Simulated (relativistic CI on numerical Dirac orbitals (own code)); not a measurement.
# Lv56+: q coefficients and field-shift factors

Computed by Dirac-Coulomb-Breit CI, separate exchange-only KLI orbitals for each configuration, derivatives by finite differences, unscaled Slater integrals, QED left out (own radial code, finite nucleus).

Configurations in the expansion (outside the closed core [Kr]): 4d10 4f14, 4d10 4f13 5s, 4d10 4f12 5s2, 4d10 4f13 5p, 4d10 4f12 5s 5p, 4d9 4f14 5s, 4d9 4f13 5s2, 4d10 4f13 5d. Levels of other configurations are missing.

With x = (α/α₀)² − 1 an excitation energy changes as ω = ω₀ + qx; K = 2q/ω₀ is the relative enhancement. Terms are leading LS components, so labels can repeat. The field-shift factor is F = δν/δ⟨r²⟩ for the transition from the lowest level.

Lowest level 4d10 4f14 1S_0.

```tsv
Level	ω₀ (cm⁻¹)	q (cm⁻¹)	K	F (GHz/fm²)
4d10 4f13 5s 3F°_4	3526742	-6.916e+06	-3.92	56800
4d10 4f13 5s 1F°_3	3538964	-6.906e+06	-3.9	56700
4d10 4f13 5s 3F°_2	3898732	-6.58e+06	-3.38	57000
4d10 4f13 5s 3F°_3	3907155	-6.573e+06	-3.36	56900
4d10 4f13 5p 3D_3	4531943	-6.757e+06	-2.98	15300
4d10 4f13 5p 3G_4	4540365	-6.753e+06	-2.97	15200
4d10 4f13 5p 3G_3	4904642	-6.423e+06	-2.62	15400
4d10 4f13 5p 3F_2	4921802	-6.405e+06	-2.6	15400
4d10 4f12 5s2 3H_6	7165652	-1.391e+07	-3.88	114000
4d10 4f12 5s2 3F_4	7184817	-1.391e+07	-3.87	114000
4d10 4f12 5s2 1D_2	7258579	-1.391e+07	-3.83	114000
4d10 4f12 5s2 3P_0	7380220	-1.39e+07	-3.77	114000
4d10 4f13 5p 1D_2	7449812	-1.408e+06	-0.378	2060
```

At this charge energies of transitions that change n are usually good to better than 1 %, and those within a shell (Δn = 0) to a few per cent.
